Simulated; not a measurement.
Reactions of CH7AlClNSi, SMILES `C[SiH](Cl)[NH][AlH2]`.

Program: an electronic-structure code. Geometries: PBE0-D4/def2-TZVP. ΔE: electronic, gas phase. CCSD(T)/CBS adds triple-zeta CCSD(T) − MP2 to the extrapolated MP2 energy (def2 sets, frozen cores). This one scheme is used for every species. DFT in def2-TZVPP. For Br outer-core shells are correlated without core-valence functions, which leaves a few kJ/mol of doubt a bond. Scalar relativity is left out up to krypton. One conformer a species, not always the lowest. Close contacts that the SMILES don't draw, and that count in the energies: Al···Cl 2.52 Å in `C[SiH](Cl)[SiH2][AlH2]`; Al···F 2.01 Å in `CB(F)[NH][AlH2]`.

| reaction | CCSD(T)/CBS(def2) (eV) |
| --- | --- |
| `C[SiH](Cl)[NH][AlH2]` + HBr → `[AlH2][Br]` + `C[SiH](N)Cl` | ? |
| `C[SiH](Cl)[NH][AlH2]` + `[SiH3]C1CO1` → `C[SiH]([SiH3])[NH][AlH2]` + `ClC1CO1` | 1.69 |
| `C[SiH](Cl)[NH][AlH2]` + `C=N` → `C=N[SiH](C)Cl` + `[NH2][AlH2]` | ? |
| `C[SiH](Cl)[NH][AlH2]` + `C[SiH2]SCF` → `C[SiH2]S[SiH](C)Cl` + `FC[NH][AlH2]` | -0.09 |
| `C[SiH](Cl)[NH][AlH2]` + `CC` → `C[CH2][AlH2]` + `C[SiH](N)Cl` | 1.30 |
| `C[SiH](Cl)[NH][AlH2]` + `[F][AlH][SH]` → `C[S][AlH][F]` + `[AlH2][NH][SiH2]Cl` | 0.75 |
| `C[SiH](Cl)[NH][AlH2]` + `CB(F)[SiH2][AlH2]` → `C[SiH](Cl)[SiH2][AlH2]` + `CB(F)[NH][AlH2]` | -1.02 |

(1) Fill in the missing values. (Estimate.)

Largest T1 diagnostic: 0.014, for `CB(F)[SiH2][AlH2]`.

## Answers

(1) Computed: `C[SiH](Cl)[NH][AlH2]` + HBr → `[AlH2][Br]` + `C[SiH](N)Cl`: -0.64 eV; `C[SiH](Cl)[NH][AlH2]` + `C=N` → `C=N[SiH](C)Cl` + `[NH2][AlH2]`: +0.19 eV.

Wall times of runs on species here (2 to 15 atoms): PBE0-D4/def2-TZVPP single point (21 runs), 0.5 to 7.5 s each on 2 to 4 threads, plus one NVIDIA H100 GPU for 2 of the runs; PBE0-D4/def2-TZVP vibrational analysis (14 runs), 3.5 s to 2.3 min each on 2 to 4 threads, plus one NVIDIA H100 GPU for one of the runs. They ran on various AMD EPYC, Arm Neoverse and Intel Xeon processors (where recorded). Some hosts and some GPUs were shared with other jobs. The program was a development build.
